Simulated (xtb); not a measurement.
Relaxation of H4O2Si3 (drawn as O=[Si]1O[Si@@H]1[SiH3]). Method: GFN2-xTB (xtb 6.7.1).

```bash
xtb start.xyz --gfn 2 --chrg 0 --uhf 0 --ohess vtight --cycles 600 --iterations 500
```

```xyz
9

Si    -0.280821     1.120317    -1.602741
O      1.152509    -0.062836    -1.732118
Si     0.759001     0.528137    -0.111687
Si    -0.303515    -1.006071     1.114179
O     -1.446670     1.954614    -2.244997
H      1.728944     1.489869     0.432590
H     -1.120866    -0.334034     2.135009
H     -1.171421    -1.811254     0.242012
H      0.682903    -1.878823     1.767658
```

Output:

```
   -------------------------------------------------
          |                Calculation Setup                |
           -------------------------------------------------

          program call               : xtb start.xyz --gfn 2 --chrg 0 --uhf 0 --ohess vtight --cycles 600 --iterations 500
          coordinate file            : start.xyz


           -------------------------------------------------
          |                 G F N 2 - x T B                 |
           -------------------------------------------------

        Reference                      10.1021/acs.jctc.8b01176
      * Hamiltonian:
        H0-scaling (s, p, d)           1.850000    2.230000    2.230000
        zeta-weighting                 0.500000
      * Dispersion:
        s8                             2.700000
        a1                             0.520000
        a2                             5.000000
        s9                             5.000000
      * Repulsion:
        kExp                           1.500000    1.000000
        rExp                           1.000000
      * Coulomb:
        alpha                          2.000000
        third order                    shell-resolved
        anisotropic                    true
        a3                             3.000000
        a5                             4.000000
        cn-shift                       1.200000
        cn-exp                         4.000000
        max-rad                        5.000000


          ...................................................
          :                      SETUP                      :
          :.................................................:
          :  # basis functions                  42          :
          :  # atomic orbitals                  39          :
          :  # shells                           17          :
          :  # electrons                        28          :
          :  max. iterations                   500          :
          :  Hamiltonian                  GFN2-xTB          :
          :  restarted?                      false          :
          :  GBSA solvation                  false          :
          :  PC potential                    false          :
          :  electronic temp.          300.0000000     K    :
          :  accuracy                    1.0000000          :
          :  -> integral cutoff          0.2500000E+02      :
          :  -> integral neglect         0.1000000E-07      :
          :  -> SCF convergence          0.1000000E-05 Eh   :
          :  -> wf. convergence          0.1000000E-03 e    :
          :  Broyden damping             0.4000000          :
          :  net charge                          0          :
          :  unpaired electrons                  0          :
          ...................................................

 iter      E             dE          RMSdq      gap      omega  full diag
   1    -15.2965501 -0.152966E+02  0.109E+01    3.35       0.0  T
   2    -15.4639542 -0.167404E+00  0.771E+00    2.80       1.0  T
   3    -15.4784707 -0.145165E-01  0.435E+00    3.04       1.0  T
   4    -15.4715843  0.688645E-02  0.266E+00    2.67       1.0  T
   5    -15.4937805 -0.221963E-01  0.878E-01    2.93       1.0  T
   6    -15.4932535  0.527011E-03  0.812E-01    2.89       1.0  T
   7    -15.4946225 -0.136900E-02  0.315E-01    2.98       1.0  T
   8    -15.4946986 -0.760546E-04  0.185E-01    2.96       1.0  T
   9    -15.4947062 -0.758305E-05  0.718E-02    2.97       1.0  T
  10    -15.4947139 -0.773713E-05  0.322E-02    2.96       1.0  T
  11    -15.4947185 -0.459973E-05  0.148E-02    2.96       2.2  T
  12    -15.4947189 -0.440914E-06  0.587E-03    2.96       5.7  T
  13    -15.4947190 -0.451190E-07  0.228E-03    2.96      14.6  T
  14    -15.4947190  0.250924E-08  0.101E-03    2.96      32.8  T
  15    -15.4947190 -0.404297E-08  0.284E-04    2.96     117.2  T
  16    -15.4947190 -0.478515E-10  0.178E-04    2.96     187.5  T

   *** convergence criteria satisfied after 16 iterations ***

         #    Occupation            Energy/Eh            Energy/eV
      -------------------------------------------------------------
         1        2.0000           -0.8427454             -22.9323
       ...           ...                  ...                  ...
         8        2.0000           -0.4620430             -12.5728
         9        2.0000           -0.4614464             -12.5566
        10        2.0000           -0.4520331             -12.3004
        11        2.0000           -0.4515803             -12.2881
        12        2.0000           -0.4512512             -12.2792
        13        2.0000           -0.4032873             -10.9740
        14        2.0000           -0.3669975              -9.9865 (HOMO)
        15                         -0.2581170              -7.0237 (LUMO)
        16                         -0.2457261              -6.6865
        17                         -0.2265089              -6.1636
[...]
     4  14 Si   3.653 --     7 H    0.902     9 H    0.895     8 H    0.894
                             3 Si   0.808
     5   8 O    2.317 --     1 Si   2.156     3 Si   0.104
     6   1 H    0.993 --     3 Si   0.866
     7   1 H    0.983 --     4 Si   0.902
     8   1 H    0.990 --     4 Si   0.894
     9   1 H    0.988 --     4 Si   0.895
 ---------------------------------------------------------------------------

Topologies differ in total number of bonds
Writing topology from bond orders to xtbtopo.mol

molecular dipole:
                 x           y           z       tot (Debye)
 q only:        0.487       0.038       1.866
   full:        0.895      -0.922       2.246       6.577
molecular quadrupole (traceless):
                xx          xy          yy          xz          yz          zz
 q only:        5.256       3.009       3.964      -2.375       6.101      -9.220
  q+dip:        9.033       5.210       1.222      -4.148       9.906     -10.255
   full:        9.964       6.215       0.956      -6.044      11.251     -10.920

           -------------------------------------------------
          |                Geometry Summary                 |
Molecule has no symmetry elements
It seems to be the C1 point group
           -------------------------------------------------

      molecular mass/u    :      120.2870690
   center of mass at/Å    :       -0.0790870       0.5420027      -0.6514770
  moments of inertia/u·Å² :        0.6456116E+02   0.4400584E+03   0.4584895E+03
rotational constants/cm⁻¹ :        0.2611110E+00   0.3830771E-01   0.3676776E-01

 * 7 selected distances

     #   Z          #   Z                                           value/Å
     1  14 Si       3  14 Si                                      2.2391564
     3  14 Si       4  14 Si                                      2.3016930 (max)
     1  14 Si       5   8 O                                       1.5111740
     3  14 Si       6   1 H                                       1.4750874
     4  14 Si       7   1 H                                       1.4677006
     4  14 Si       8   1 H                                       1.4638504 (min)
     4  14 Si       9   1 H                                       1.4674118

 * 3 distinct bonds (by element types)

   Z      Z             #   av. dist./Å        max./Å        min./Å
   1 H   14 Si          4     1.4685125     1.4750874     1.4638504
   8 O   14 Si          1     1.5111740     1.5111740     1.5111740
  14 Si  14 Si          2     2.2704247     2.3016930     2.2391564

           -------------------------------------------------
          |               Frequency Printout                |
           -------------------------------------------------
 projected vibrational frequencies (cm⁻¹)
eigval :       -0.00    -0.00    -0.00     0.00     0.00     0.00
eigval :      -18.79    67.63    98.69   152.93   190.24   368.58
eigval :      413.30   440.33   462.11   517.59   578.37   665.19
eigval :      774.67   790.54   806.39   822.52  1392.47  2119.78
eigval :     2223.30  2226.94  2257.97
 reduced masses (amu)
   1: 22.20   2: 23.21   3: 19.31   4: 22.21   5: 22.92   6: 24.08   7:  2.71   8: 21.48
   9: 22.48  10: 19.21  11: 23.71  12: 15.57  13:  7.14  14: 14.18  15:  9.45  16: 11.75
  17: 19.13  18:  3.66  19:  3.75  20:  2.04  21:  3.06  22: 19.03  23: 21.16  24:  1.89
  25:  1.72  26:  1.95  27:  1.88
 IR intensities (km·mol⁻¹)
   1:  1.64   2:  1.26   3:  6.25   4:  1.36   5:  0.31   6:  0.96   7:  0.40   8:  7.10
   9: 37.66  10: 18.66  11:  8.72  12: 10.11  13: 45.96  14: 16.70  15: 49.82  16:136.24
  17:146.34  18:219.50  19:469.89  20:201.20  21: 97.24  22:283.98  23:281.21  24:329.31
  25:239.01  26:349.64  27:299.54
 Raman intensities (Ä⁴*amu⁻¹)
   1:  0.00   2:  0.00   3:  0.00   4:  0.00   5:  0.00   6:  0.00   7:  0.00   8:  0.00
   9:  0.00  10:  0.00  11:  0.00  12:  0.00  13:  0.00  14:  0.00  15:  0.00  16:  0.00
  17:  0.00  18:  0.00  19:  0.00  20:  0.00  21:  0.00  22:  0.00  23:  0.00  24:  0.00
  25:  0.00  26:  0.00  27:  0.00
 output can be read by thermo (or use thermo option).
 writing <g98.out> molden fake output.
 recommended (thermochemical) frequency scaling factor: 1.0
           -------------------------------------------------
          |             Thermodynamic Functions             |
           -------------------------------------------------

c1  symmetry found (for desy threshold:  0.10E+00) used in thermo
 inverting freq            1   18.790261733133061

          ...................................................
          :                      SETUP                      :
          :.................................................:
          :  # frequencies                          21      :
          :  # imaginary freq.                       0      :
          :  linear?                             false      :
          :  only rotor calc.                    false      :
          :  symmetry                               c1      :
          :  rotational number                       1      :
          :  scaling factor                  1.0000000      :
          :  rotor cutoff                   50.0000000 cm⁻¹ :
          :  imag. cutoff                  -20.0000000 cm⁻¹ :
          :.................................................:

    mode    ω/cm⁻¹     T·S(HO)/kcal·mol⁻¹    T·S(FR)/kcal·mol⁻¹   T·S(vib)
   ------------------------------------------------------------------------
       1     18.79    -2.01492 (  1.96%)    -1.34565 ( 98.04%)    -1.35874
       2     67.63    -1.25852 ( 77.00%)    -0.96683 ( 23.00%)    -1.19143
       3     98.69    -1.03759 ( 93.82%)    -0.85497 (  6.18%)    -1.02630
       4    152.93    -0.78577 ( 98.87%)    -0.72527 (  1.13%)    -0.78509
       5    190.24    -0.66353 ( 99.53%)    -0.66061 (  0.47%)    -0.66352
   ------------------------------------------------------------------------

   temp. (K)  partition function   enthalpy   heat capacity  entropy
                                   cal/mol     cal/K/mol   cal/K/mol   J/K/mol
 298.15  VIB   816.                 3546.456     20.013     22.753
         ROT  0.276E+06              888.752      2.981     27.875
         INT  0.225E+09             4435.209     22.994     50.628
         TR   0.128E+28             1481.254      4.968     40.250
         TOT                        5916.4625    27.9625    90.8783   380.2349

       T/K    H(0)-H(T)+PV         H(T)/Eh          T*S/Eh         G(T)/Eh
   ------------------------------------------------------------------------
    298.15    0.942848E-02    0.490420E-01    0.431792E-01    0.586281E-02
   ------------------------------------------------------------------------

         :::::::::::::::::::::::::::::::::::::::::::::::::::::
         ::                  THERMODYNAMIC                  ::
         :::::::::::::::::::::::::::::::::::::::::::::::::::::
         :: total free energy         -15.414155209422 Eh   ::
         ::.................................................::
         :: total energy              -15.420018016551 Eh   ::
         :: zero point energy           0.039613548296 Eh   ::
         :: G(RRHO) w/o ZPVE           -0.033750741167 Eh   ::
         :: G(RRHO) contrib.            0.005862807129 Eh   ::
         :::::::::::::::::::::::::::::::::::::::::::::::::::::
imag cut-off (cm-1) :    5.00
 found            1  significant imaginary frequency
 writing imag mode distorted coords to xtbhess.xyz
 for further optimization.

optimized geometry written to: xtbopt.xyz


           -------------------------------------------------
          | TOTAL ENERGY              -15.420018016551 Eh   |
          | TOTAL ENTHALPY            -15.370975985159 Eh   |
          | TOTAL FREE ENERGY         -15.414155209422 Eh   |
          | GRADIENT NORM               0.000176998958 Eh/α |
          | HOMO-LUMO GAP               2.521709866699 eV   |
           -------------------------------------------------
```

The run did not converge; its last values are not results. Cause: the optimiser ran out of steps.
